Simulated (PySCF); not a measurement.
Geometry:
```
atom   x (Å)   y (Å)   z (Å)
  B1   0.053   0.005  -2.234
  N2   0.034  -0.003  -0.475
  C3   0.011  -0.010   0.673
  C4  -0.026  -0.020   2.118
  H5  -1.069  -0.077   2.459
  H6   0.432   0.900   2.507
  H7   0.527  -0.890   2.498
  F8   1.377   0.013  -2.504
  F9  -0.612   1.146  -2.514
 F10  -0.601  -1.141  -2.524
```

Theoretical values (PySCF): B3LYP/pcSseg-1 with gauge-including orbitals, PBE0-D3(BJ)/def2-SVP geometry. No relativistic terms, one averaged value for each set of equivalent atoms, one computed conformer, gas phase.

References, each an isolated molecule treated in the same way: TMS for 13C (σ = 179.24 ppm), 1H (σ = 31.38 ppm); BF3·OEt2 for 11B (σ = 97.83 ppm); 15N (σ = 263.54 ppm) vs NH3; 19F (σ = 171.94 ppm) against CFCl3.

```csv
atoms,nucleus,count,δ (ppm)
C3,13C,1,109.7
H5/H6/H7,1H,3,?
C4,13C,1,-0.1
F8/F9/F10,19F,3,?
N2,15N,1,244.5
B1,11B,1,-0.6
```

Task: Estimate the values marked ?.

Result: 
- H5/H6/H7: 2.17 ppm, hydrogen on a carbon bonded to C
- F8/F9/F10: -144.2 ppm, fluorine bonded to B

Shifts are as computed. Against solution values, carbons near 30 ppm lie about +2 ppm off and those near 130 ppm about +6 ppm. Of 1309 compounds with measured shifts, 239 miss one by over three times the rms of a fit or turn the order of signals round; such compounds aren't used in these exercises. Unscaled 19F shifts against computed CFCl3 carry errors that often reach 10 to 50 ppm. Experimental scales use liquid or dissolved standards, which lie at an offset from isolated NH3 (liquid NH3: subtract about 20 ppm). Unscaled 15N shifts of sp2 nitrogen come out 20 to 40 ppm too high even then.

Run time: the B3LYP/pcSseg-1 NMR shielding run behind this (10 atoms in its input) took 9.2 s of wall time on one thread of Arm Neoverse V1, with a peak memory of 0.67 GiB. The host was shared, so the time is rough.
